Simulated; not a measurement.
Species: Rn II. Configuration: [Hg] 6p5. All-electron calculation, scalar-relativistic Kohn-Sham, PBEsol, spin-unpolarised, spherical densities, finite nucleus; Fermi nuclear charge, rms radius 5.6915 fm. Program: a radial shooting solver on a logarithmic mesh with Libxc functionals.

Normalised radial functions P(r) = r R(r), r in bohr:

r	4d	6p
0.001065	0.0000	0.0014
0.001681	0.0002	0.0030
0.002631	0.0005	0.0062
0.004117	0.0017	0.0126
0.006496	0.0058	0.0252
0.01017	0.0185	0.0473
0.01591	0.0564	0.0806
0.02511	0.1619	0.1160
0.0393	0.3991	0.1141
0.062	0.7970	0.0165
0.09705	1.0607	-0.1411
0.1519	0.4980	-0.1188
0.2397	-1.0174	0.1765
0.3751	-1.7760	0.1477
0.5918	-0.9701	-0.3174
0.9263	-0.1826	-0.1702
1.45	-0.0087	0.5352
2.287	-0.0001	0.7293
3.58	0.0000	0.3544
5.604	0.0000	0.0654

4d: eigenvalue -528.62 eV, 1 radial node at r = 0.179 bohr, <r> = 0.399 bohr, 90 % of the charge inside 0.592 bohr. 6p: eigenvalue -15.988 eV, 4 radial nodes at r = 0.0651, 0.186, 0.436, 1.04 bohr, <r> = 2.34 bohr, 90 % of the charge inside 3.43 bohr.

Run time: the calculation behind this took 0.15 s (wall time) on one thread (processor not recorded).
